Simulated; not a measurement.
C₄H₁₃AlN (SMILES CC[N](C)(C)->[AlH2+]), charge +1, singlet, geometry from GFN2-xTB (such geometries of metal compounds can be far from the true shape). Base run: B3LYP/6-31G*.

Here is a job for the program.
Input:
```yaml
crystal:
  periodic: [false, false, false]
  atoms:
    - {symbol: Al, position_ang: [-1.40397890, -0.71832228, -0.45946005]}
    - {symbol: H, position_ang: [-2.21807388, -1.38307979, 0.64256811]}
    - {symbol: H, position_ang: [-1.67112782, -0.57995054, -1.95416474]}
    - {symbol: C, position_ang: [-0.61068351, 1.91074676, 0.47017436]}
    - {symbol: C, position_ang: [0.53031389, 1.19693653, -0.23562742]}
    - {symbol: N, position_ang: [0.46876232, -0.26252383, -0.00214089]}
    - {symbol: C, position_ang: [1.44600606, -0.93558142, -0.87046584]}
    - {symbol: C, position_ang: [0.69685116, -0.60886488, 1.40610853]}
    - {symbol: H, position_ang: [-1.56795622, 1.39317005, 0.24704715]}
    - {symbol: H, position_ang: [-0.48191805, 1.95066816, 1.54904706]}
    - {symbol: H, position_ang: [-0.69951582, 2.93165926, 0.10520031]}
    - {symbol: H, position_ang: [0.43497589, 1.35463536, -1.31824661]}
    - {symbol: H, position_ang: [1.49876398, 1.59577289, 0.08439351]}
    - {symbol: H, position_ang: [1.18259267, -0.76444737, -1.91827693]}
    - {symbol: H, position_ang: [1.42817862, -2.00998747, -0.68487893]}
    - {symbol: H, position_ang: [2.45706737, -0.56311506, -0.69179899]}
    - {symbol: H, position_ang: [1.63103514, -0.18219451, 1.77724489]}
    - {symbol: H, position_ang: [-0.13652487, -0.25124016, 2.01980485]}
    - {symbol: H, position_ang: [0.73796665, -1.69545607, 1.50888953]}
basis:
  gaussian:
    orbitals: 6-31G*
hamiltonian:
  xc: b3lyp
total_charge: 1
```

The base run was repeated with changes; each row names its change, and settings that it needs were set with it.

```json
[
 {"change": "base", "ΔE vs base (kcal/mol)": "0.000", "<S^2>": "0.000"},
 {"change": "charge = 3; multiplicity = 1", "ΔE vs base (kcal/mol)": "[?]", "<S^2>": "0.000"},
 {"change": "charge = 0; multiplicity = 2", "ΔE vs base (kcal/mol)": "-95.5", "<S^2>": "0.754"},
 {"change": "reference = unrestricted", "ΔE vs base (kcal/mol)": "0.000", "<S^2>": "0.000"},
 {"change": "charge = 2; multiplicity = 4", "ΔE vs base (kcal/mol)": "489.6", "<S^2>": "3.760"},
 {"change": "charge = 2; multiplicity = 2", "ΔE vs base (kcal/mol)": "359.3", "<S^2>": "0.758"},
 {"change": "charge = 1; multiplicity = 3", "ΔE vs base (kcal/mol)": "[?]", "<S^2>": "[?]"},
 {"change": "charge = 0; multiplicity = 2; reference = restricted open-shell", "ΔE vs base (kcal/mol)": "-95.0", "<S^2>": "0.750"},
 {"change": "charge = 1; multiplicity = 5", "ΔE vs base (kcal/mol)": "[?]", "<S^2>": "[?]"},
 {"change": "charge = 1; multiplicity = 5; reference = restricted open-shell", "ΔE vs base (kcal/mol)": "298.1", "<S^2>": "6.000"}
]
```

Problem. Some entries are withheld; supply them.

Solution. 
- charge = 3; multiplicity = 1, ΔE vs base (kcal/mol): 867.0
- charge = 1; multiplicity = 3, ΔE vs base (kcal/mol): 131.7
- charge = 1; multiplicity = 3, <S^2>: 2.009
- charge = 1; multiplicity = 5, ΔE vs base (kcal/mol): 296.3
- charge = 1; multiplicity = 5, <S^2>: 6.008

All states are at the same geometry, so the differences are vertical. Another spin state of an ion may lie lower. Anions depend strongly on diffuse functions, and one that lies above the neutral species isn't bound at this level. A row whose <S^2> is well above S(S+1) is a mixture of spin states.
